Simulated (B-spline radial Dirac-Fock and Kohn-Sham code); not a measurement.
# Electron momentum distribution of Fr³⁹⁺: Compton profiles

System: Fr³⁹⁺, configuration [Kr] 4d10 4f2.

Calculated with a radial finite-basis atomic code, using the impulse approximation on Dirac-Fock densities. pz is in atomic units of momentum; subshell profiles are per electron, for a selection of subshells; open shells are spread over both j values by their weights.

```
  pz   J total   J 3s1/2   J 4p3/2   J 4f7/2
   0     2.145    0.0627    0.0780    0.0439
0.62     2.137    0.0622    0.0779    0.0439
0.89     2.129    0.0618    0.0779    0.0439
 1.3     2.111    0.0607    0.0776    0.0439
 1.8     2.079    0.0589    0.0766    0.0439
 2.7     1.994    0.0545    0.0721    0.0439
 3.8     1.841    0.0476    0.0608    0.0438
 5.5     1.525    0.0354    0.0361    0.0422
 7.9     1.068    0.0199    0.0120    0.0348
  11    0.6859   0.00857   0.00688    0.0204
  16    0.3997   0.00492   0.00437   0.00578
  24    0.1865   0.00375  0.000624  0.000630
  34   0.08127   0.00102  0.000456  4.98e-05
  49   0.03025  0.000169  0.000207  2.11e-06
  71   0.01064  0.000142  4.02e-05    < 1e-6
 100  0.003881  7.46e-05  5.86e-06    < 1e-6
```

J(0) = 2.145. The 4d5/2 subshell gives the largest part, 16 %.

Mean momentum ⟨p⟩ by subshell (a.u.): 1s1/2 100, 2s1/2 35.7, 2p1/2 46.6, 2p3/2 38.7, 3s1/2 18.0, 3p1/2 21.4, 3p3/2 19.1, 3d3/2 22.9, 3d5/2 22.2, 4s1/2 10.3, 4p1/2 11.6, 4p3/2 10.8, 4d3/2 12.1, 4d5/2 11.8, 4f5/2 13.2, 4f7/2 13.1.
